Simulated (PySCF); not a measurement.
Computed shifts of a molecule C2H4N2OSi, HF/pcSseg-1 (PySCF), GIAO, gas phase, atoms alike by connectivity averaged where their shifts nearly agree, in ppm (number of nuclei): ²⁹Si: -14.3 (1). ¹³C: 210.3 (1), 182.2 (1). ¹⁵N: 464.6 (1), 297.3 (1). ¹H: 9.85 (1), 9.09 (1), 4.77 (1), 2.25 (1). References: ¹⁷O against H2O (σ = 333.0 ppm); ²⁹Si against TMS (σ = 393.8 ppm); ¹³C against TMS (σ = 192.6 ppm); ¹⁵N against NH3 (σ = 267.3 ppm); ¹H against TMS (σ = 31.99 ppm), references at their B3LYP-D3(BJ)/def2-TZVP geometries, non-relativistic. The structure is a stationary point at r2SCAN-D4/def2-SVP. The values are those of a single conformer.

### Question
Which molecule gave these data?
(A) C1=NC=N[SiH2]O1
(B) O[Si@H]1C=NC=N1
(C) O[SiH]1N=CC=N1
(D) N#C/C=N/[SiH2]O

### Answer
B, O[Si@H]1C=NC=N1
